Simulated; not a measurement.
```yaml
crystal:
  periodic: [false, false, false]
  atoms:
    - {symbol: Ti, position_ang: [-0.546167, -1.217208, 0.216068]}
    - {symbol: Si, position_ang: [-0.534784, 1.083995, 0.527964]}
    - {symbol: Si, position_ang: [1.080951, 0.133212, -0.744032]}
basis:
  gaussian: {orbitals: def2-TZVP, initial_orbitals: start.molden}
hamiltonian: {xc: pbe}
correlation: {method: rpa}
scf: {omitted_lower_state_checks: [starts]}
```

The file start.molden holds the orbitals of an earlier run on this structure, at another level or in another basis.

```sh
$ dft run in.yaml --threads 4 --pin off --events-out ev --progress --plain --max-ram 3916MiB
```

Shortened log:

```
Functional definition: PBE
838 factors; integrals over basis functions are off by at most 6.2e-4 eV
mean field evaluation 1: about -38853.0144 eV, gradient 1.0e1 eV
mean field evaluation 2: about -38853.1656 eV, gradient 4.2e-1 eV
mean field evaluation 4: about -38853.1637 eV, gradient 8.9e-3 eV
mean field evaluation 8: about -38853.1637 eV, gradient 7.8e-7 eV
mean field -38853.16370192 eV, -1427.8274304254 hartree, gradient 6.0e-6 eV, S^2 0.000000; 0 other end points of the search recorded, 0 dependent functions left out; unrestricted orbitals would lower it
mean field evaluation 16: about -38806.3559 eV, gradient 4.0e0 eV
mean field evaluation 32: about -38807.6576 eV, gradient 1.7e-1 eV
15 core orbitals not correlated: weight in the atoms' cores, before any rotation towards them, 1.000 or more for the frozen orbitals, at most 0.000 for the correlated occupied ones
reference -38803.99498114 eV, -1426.0205132644 hartree; 10, 10 occupied and 94, 94 virtual orbitals, 838 factors
Error: the energy between an occupied orbital and the lowest state that it is excited into in its spin channel is -0.1626 eV and must be positive: a state without a gap has no random-phase energy
```

(1) Can the result of this run be used?

Results:

(1) No. The run stopped with an error. The reference has no gap: an occupied orbital lies above an empty one, and the correlation energy can't be formed.

The calculation behind this (3 atoms in its input) lasted 5 s of wall time on 4 threads of Intel Xeon 6975P-C. The host was shared with other jobs. The program was a development build.
